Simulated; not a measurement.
C12H10N2NbO2⁻, that is NbCp2(NCO)2 with one electron more. The state is a triplet with charge -1. Geometry PBE-D4/def2-SVP, that of the neutral doublet; atoms count from 1.

```
atom   x (Å)   y (Å)   z (Å)
 Nb1   0.032   0.055   0.001
  C2  -0.888  -1.585   1.483
  C3  -1.190  -0.300   2.033
  C4   0.053   0.289   2.440
  C5   1.099  -0.620   2.141
  C6   0.535  -1.776   1.526
  H7  -1.625  -2.316   1.134
  H8  -2.184   0.145   2.154
  H9   0.179   1.292   2.862
 H10   2.169  -0.431   2.284
 H11   1.087  -2.657   1.176
 C12  -0.949  -1.596  -1.444
 C13   0.286  -1.182  -2.032
 C14   0.127   0.190  -2.427
 C15  -1.189   0.604  -2.088
 C16  -1.857  -0.483  -1.458
 H17  -1.173  -2.606  -1.083
 H18   1.181  -1.796  -2.181
 H19   0.902   0.824  -2.874
 H20  -1.593   1.615  -2.216
 H21  -2.883  -0.474  -1.070
 N22  -0.388   2.048   0.216
 C23  -0.462   3.252   0.325
 O24  -0.569   4.436   0.438
 N25   1.989   0.594  -0.264
 C26   3.102   1.036  -0.448
 O27   4.209   1.443  -0.629
```

In the def2 sets Nb takes a core potential; there is no spin–orbit coupling. Single mean-field runs in def2-TZVP are fitted with def2-universal-jkfit. The highest occupied level of the charge -1 triplet lies above zero (up to 1.21 eV). By energy differences its removal costs 0.10 eV (vertical, to the charge 0 doublet, at PBE0-D4/def2-TZVP), and other spins of that charge weren't run; self-interaction error and the lack of diffuse functions both raise the level. At PBE0-D4/def2-TZVP a singlet of charge -1 lies 1.12 eV below the triplet at the same geometry.

Problem. Estimate the Mulliken populations from the PBE0/def2-TZVP orbitals of the program.

Solution. 
```json
{"atom": "Nb1", "charge (e)": "0.84", "spin (α − β)": "1.68", "d electrons": "3.25"}
{"atom": "C2", "charge (e)": "-0.25", "spin (α − β)": "0.11", "d electrons": "–"}
{"atom": "C3", "charge (e)": "-0.16", "spin (α − β)": "0.01", "d electrons": "–"}
{"atom": "C4", "charge (e)": "-0.15", "spin (α − β)": "-0.03", "d electrons": "–"}
{"atom": "C5", "charge (e)": "-0.13", "spin (α − β)": "-0.01", "d electrons": "–"}
{"atom": "C6", "charge (e)": "-0.16", "spin (α − β)": "0.02", "d electrons": "–"}
{"atom": "H7", "charge (e)": "0.09", "spin (α − β)": "0.00", "d electrons": "–"}
{"atom": "H8", "charge (e)": "0.10", "spin (α − β)": "0.00", "d electrons": "–"}
{"atom": "H9", "charge (e)": "0.12", "spin (α − β)": "0.01", "d electrons": "–"}
{"atom": "H10", "charge (e)": "0.11", "spin (α − β)": "0.00", "d electrons": "–"}
{"atom": "H11", "charge (e)": "0.10", "spin (α − β)": "0.00", "d electrons": "–"}
{"atom": "C12", "charge (e)": "-0.25", "spin (α − β)": "0.09", "d electrons": "–"}
{"atom": "C13", "charge (e)": "-0.15", "spin (α − β)": "0.01", "d electrons": "–"}
{"atom": "C14", "charge (e)": "-0.15", "spin (α − β)": "-0.02", "d electrons": "–"}
{"atom": "C15", "charge (e)": "-0.12", "spin (α − β)": "-0.01", "d electrons": "–"}
{"atom": "C16", "charge (e)": "-0.16", "spin (α − β)": "0.02", "d electrons": "–"}
{"atom": "H17", "charge (e)": "0.09", "spin (α − β)": "0.00", "d electrons": "–"}
{"atom": "H18", "charge (e)": "0.10", "spin (α − β)": "0.00", "d electrons": "–"}
{"atom": "H19", "charge (e)": "0.12", "spin (α − β)": "0.01", "d electrons": "–"}
{"atom": "H20", "charge (e)": "0.11", "spin (α − β)": "0.00", "d electrons": "–"}
{"atom": "H21", "charge (e)": "0.10", "spin (α − β)": "0.00", "d electrons": "–"}
{"atom": "N22", "charge (e)": "-0.37", "spin (α − β)": "-0.10", "d electrons": "–"}
{"atom": "C23", "charge (e)": "0.17", "spin (α − β)": "0.09", "d electrons": "–"}
{"atom": "O24", "charge (e)": "-0.40", "spin (α − β)": "0.05", "d electrons": "–"}
{"atom": "N25", "charge (e)": "-0.36", "spin (α − β)": "-0.10", "d electrons": "–"}
{"atom": "C26", "charge (e)": "0.16", "spin (α − β)": "0.09", "d electrons": "–"}
{"atom": "O27", "charge (e)": "-0.40", "spin (α − β)": "0.05", "d electrons": "–"}
```
Mulliken values and Mayer orders depend strongly on the basis.

Problem. Where does the spin sit?

Solution. Summed by element: Nb 1.68, C 0.38, H 0.04, N -0.20, O 0.10, of 2 unpaired in all. Largest on single atoms: Nb1 1.68, C2 0.11, N25 -0.10.

Problem. And the Mayer bond orders between bonded heavy atoms (over 0.3)?

Solution. Nb1–C3 0.35 (2.40 Å); Nb1–C13 0.36 (2.39 Å); Nb1–N22 0.65 (2.05 Å); Nb1–N25 0.65 (2.05 Å); C2–C3 1.29 (1.43 Å); C2–C6 1.31 (1.44 Å); C3–C4 1.26 (1.43 Å); C4–C5 1.43 (1.42 Å); C5–C6 1.30 (1.43 Å); C12–C13 1.29 (1.43 Å); C12–C16 1.33 (1.44 Å); C13–C14 1.26 (1.44 Å); C14–C15 1.41 (1.42 Å); C15–C16 1.30 (1.42 Å); N22–C23 2.22 (1.21 Å); C23–O24 1.94 (1.19 Å); N25–C26 2.22 (1.21 Å); C26–O27 1.94 (1.19 Å).
